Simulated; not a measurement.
Basis sets compared for Ca tetraazaporphyrin (C₁₆H₈CaN₈). Charge 0, multiplicity 1. Geometry PBE-D4/def2-SVP. The program on 4 threads of AMD EPYC 7R13 on a shared host and a share (37 GiB) of an NVIDIA H100 80GB HBM3; times are rough, and most runs start from earlier orbitals.

```xyz
33

C    -0.233    3.668    2.058
C    -0.420    2.810    3.110
C    -0.103    1.463    2.621
N    -0.319    0.356    3.345
C    -0.268   -0.891    2.856
C    -0.761   -2.058    3.596
C    -0.710   -3.124    2.736
C    -0.185   -2.617    1.463
N    -0.140   -3.358    0.347
C     0.106   -2.871   -0.878
C    -0.110   -3.648   -2.103
C     0.077   -2.790   -3.155
C     0.409   -1.481   -2.581
N     0.513   -0.367   -3.319
C     0.577    0.874   -2.816
C     0.426    2.077   -3.640
C     0.375    3.143   -2.780
C     0.494    2.599   -1.423
N     0.334    3.347   -0.321
C     0.201    2.853    0.918
N     0.320    1.541    1.314
N     0.670    1.237   -1.492
N     0.471   -1.587   -1.211
N     0.120   -1.282    1.596
H    -0.410    4.748    2.006
H    -0.787    3.023    4.121
H    -1.139   -2.016    4.624
H    -1.036   -4.158    2.895
H    -0.416   -4.701   -2.114
H    -0.040   -2.976   -4.229
H     0.322    2.064   -4.731
H     0.220    4.205   -3.002
Ca    1.444   -0.083    0.189
```

Single mean-field runs in def2-TZVP are fitted with def2-universal-jkfit.

Binding counts from free atoms (C triplet, N quartet, H doublet, Ca singlet) in the same basis, without a counterpoise term.

```json
{"level": "PBE-D4/def2-SVP", "functions": "400", "energy (Eh)": "-1728.0379", "HOMO (eV)": "-5.35", "LUMO (eV)": "-3.49", "binding per atom (eV)": "5.82", "wall time": "2.6 s"}
{"level": "PBE0-D4/def2-SVP", "functions": "400", "energy (Eh)": "-1728.0882", "HOMO (eV)": "-5.85", "LUMO (eV)": "-2.99", "binding per atom (eV)": "5.60", "wall time": "2.8 s"}
```

Question: Estimate the rows for PBE-D4/def2-TZVP (with forces), PBE0-D4/def2-TZVP.

Answer: 
| level | functions | energy (Eh) | HOMO (eV) | LUMO (eV) | binding per atom (eV) | wall time |
| --- | --- | --- | --- | --- | --- | --- |
| PBE-D4/def2-TZVP (with forces) | 828 | -1729.2329 | -5.39 | -3.58 | 5.70 | 4.1 s |
| PBE0-D4/def2-TZVP | 828 | -1729.2785 | -5.83 | -3.02 | 5.49 | 3.3 s |
